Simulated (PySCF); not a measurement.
ZrMe4, C₄H₁₂Zr (singlet state).
Bonds: Zr1–C2, Zr1–C6, Zr1–C10, Zr1–C14. Hydrogens: H3, H4, H5 on C2; H7, H8, H9 on C6; H11, H12, H13 on C10; H15, H16, H17 on C14.

Computed by this run: PBE0-D3(BJ)/def2-SVP geometry optimisation, gas phase, def2 core potentials past Kr (PySCF 2.14.0); density fitting, grid level 1; the optimiser is geomeTRIC in internal coordinates, started from a GFN2-xTB structure with every atom displaced at random (about 0.03 Å).

At the end of the run (lengths in Å): Zr1–C10 2.216, C2–H4 1.106, C10–H13 1.106, C14–H15 1.106, Zr1–C6 2.214, C2–H3 1.106, C6–H8 1.106, C2–Zr1–C6 109.2°, H11–C10–Zr1–C2 116°, H7–C6–Zr1–C2 121°.

Task: These geometries were met on the way; a selection of coordinates is given. Order them by energy above the end point, lowest first.
A. Zr1–C10 2.325, C2–H4 1.184, C10–H13 1.169, C14–H15 1.068, Zr1–C6 2.180, C2–H3 1.140, C6–H8 1.132, C2–Zr1–C6 113.1°, H11–C10–Zr1–C2 174°, H7–C6–Zr1–C2 173°
B. Zr1–C10 2.165, C2–H4 1.102, C10–H13 1.103, C14–H15 1.103, Zr1–C6 2.233, C2–H3 1.100, C6–H8 1.111, C2–Zr1–C6 112.0°, H11–C10–Zr1–C2 173°, H7–C6–Zr1–C2 174°
C. Zr1–C10 2.208, C2–H4 1.108, C10–H13 1.106, C14–H15 1.108, Zr1–C6 2.214, C2–H3 1.105, C6–H8 1.107, C2–Zr1–C6 109.0°, H11–C10–Zr1–C2 136°, H7–C6–Zr1–C2 137°
D. Zr1–C10 2.214, C2–H4 1.106, C10–H13 1.105, C14–H15 1.106, Zr1–C6 2.216, C2–H3 1.105, C6–H8 1.106, C2–Zr1–C6 108.7°, H11–C10–Zr1–C2 124°, H7–C6–Zr1–C2 127°
E. Zr1–C10 2.217, C2–H4 1.107, C10–H13 1.106, C14–H15 1.105, Zr1–C6 2.217, C2–H3 1.107, C6–H8 1.106, C2–Zr1–C6 109.3°, H11–C10–Zr1–C2 170°, H7–C6–Zr1–C2 172°

Result: D (0.003 eV), C (0.018 eV), E (0.059 eV), B (0.105 eV), A (0.445 eV).

```csv
step,E above end (eV),"rms distance from the end, all atoms (Å)",largest force (eV/Å),rms shift of all bonds from the end (Å)
15,0.003,0.114,0.110,0.001
13,0.018,0.278,0.111,0.002
5,0.059,0.740,0.045,0.001
1,0.105,0.754,0.739,0.014
0,0.445,0.762,2.081,0.041
```

Rows stand in the order of the answer.

Cost: the PBE0-D3(BJ)/def2-SVP geometry optimisation behind this (17 atoms in its input) took 3.2 min of wall time on one thread of Arm Neoverse V2, with a peak memory of 0.58 GiB. The host was shared with other jobs.
